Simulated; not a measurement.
Task: Species: Cf. Configuration: [Rn] 5f10 7s2. Method: Dirac Kohn-Sham, AM05, spin-unpolarised, spherical densities, point nucleus; open shells fill j = l - 1/2 first; computed with a radial shooting solver on a logarithmic mesh with Libxc functionals. Some entries of the table are withheld. Estimate them.

| orbital | occ. | eigenvalue (hartree) | <r^2> (bohr^2) |
|---|---|---|---|
| 1s1/2 | 2 | (1) | 0.0002173 |
| 2s1/2 | 2 | -952.0008 | 0.003168 |
| 2p1/2 | 2 | -919.4535 | 0.002152 |
| 2p3/2 | 4 | -725.8891 | 0.003311 |
| 3s1/2 | 2 | -245.0020 | 0.02057 |
| 3p1/2 | 2 | -230.2822 | 0.01836 |
| 3p3/2 | 4 | -184.9399 | 0.02442 |
| 3d3/2 | 4 | -162.3643 | (2) |
| 3d5/2 | 6 | -153.5269 | (3) |
| 4s1/2 | 2 | -64.59209 | 0.09416 |
| 4p1/2 | 2 | -57.85882 | 0.09322 |
| 4p3/2 | 4 | -45.65504 | 0.1194 |
| 4d3/2 | 4 | -35.16934 | 0.1168 |
| 4d5/2 | 6 | -32.98224 | 0.1248 |
| 4f5/2 | 6 | -19.15411 | (4) |
| 4f7/2 | 8 | -18.55457 | (5) |
| 5s1/2 | 2 | -14.69764 | 0.3885 |
| 5p1/2 | 2 | -11.96181 | (6) |
| 5p3/2 | 4 | -8.84629 | (7) |
| 5d3/2 | 4 | -4.88481 | (8) |
| 5d5/2 | 6 | -4.42312 | (9) |
| 6s1/2 | 2 | -2.05630 | 1.905 |
| 6p1/2 | 2 | -1.25532 | 2.406 |
| 6p3/2 | 4 | -0.77899 | 3.449 |
| 5f5/2 | 6 | -0.17199 | 1.774 |
| 7s1/2 | 2 | -0.14497 | 17.59 |
| 5f7/2 | 4 | -0.11295 | 1.983 |
| 7p1/2 | 0 | -0.04595 | 35.44 |
| 6d3/2 | 0 | -0.03685 | 16.99 |
| 6d5/2 | 0 | -0.02217 | 23.23 |

Result: 
(1) 1s1/2 eigenvalue (hartree): -4974.443
(2) 3d3/2 <r^2> (bohr^2): 0.01816
(3) 3d5/2 <r^2> (bohr^2): 0.01975
(4) 4f5/2 <r^2> (bohr^2): 0.1142
(5) 4f7/2 <r^2> (bohr^2): 0.1180
(6) 5p1/2 <r^2> (bohr^2): 0.4162
(7) 5p3/2 <r^2> (bohr^2): 0.5344
(8) 5d3/2 <r^2> (bohr^2): 0.6535
(9) 5d5/2 <r^2> (bohr^2): 0.7030

The calculation behind this took 0.28 s of wall time on one thread (processor not recorded).
